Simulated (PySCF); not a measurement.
# Ions at one geometry of [Ra(MeCN)]2+

PySCF 2.14.0, RKS PBE0, Ra CRENBL with ECP78, N def2-SVP, C def2-SVP, H def2-SVP; non-relativistic Hamiltonian with scalar-relativistic core potentials where named; density fitting; no spin-orbit coupling; singlets restricted, open shells unrestricted. The geometry is relaxed for charge +2, singlet, vacuum:

```xyz
7

Ra    0.0000    0.0000   -0.4745
N     0.0000    0.0000    2.2226
C    -0.0001    0.0000    3.3841
C    -0.0001    0.0000    4.8227
H    -1.0376    0.0000    5.1939
H     0.5187   -0.8985    5.1939
H     0.5187    0.8985    5.1939
```

Energies count from the relaxed state; an electron taken off or put on is at rest in vacuum. Charges and spins are Mulliken's.

```
                     state  energy (eV)  spin squared  charge on Ra1 (e)  spin on Ra1 (e)  dipole about the centre of mass (D)
charge +2, singlet, vacuum         0.00          0.00               1.82             0.00                                 3.35
charge +1, doublet, vacuum        -8.55          0.75               0.86             1.00                                 5.61
```

Q: What does the state charge +3, doublet, vacuum give?

A: energy (eV) 20.26, spin squared 0.76, charge on Ra1 (e) 1.93, spin on Ra1 (e) 0.00, dipole about the centre of mass (D) 18.64.

With an electron taken off (doublet) the charges change, summed by element, by Ra +0.11 e, N +0.28 e, C +0.24 e, H +0.36 e. The vertical ionisation energy is 20.26 eV, against −ε(HOMO) = 17.79 eV of the relaxed state. The level lies 2.5 eV too high, as is usual for semilocal functionals and global hybrids, which keep a self-interaction error.

With an electron put on (doublet) the charges change, summed by element, by Ra -0.96 e, N +0.08 e, C -0.05 e, H -0.07 e. The vertical electron affinity is 8.55 eV, against −ε(LUMO) = 9.92 eV of the relaxed state.

Open shells may have lower solutions than those found.

Run times: 5 timed runs behind this (inputs of 7 atoms) took 1.9 to 31 s of wall time each (median 8.7 s), on 2 threads of Arm Neoverse V2. The hosts were shared, so the times are rough.
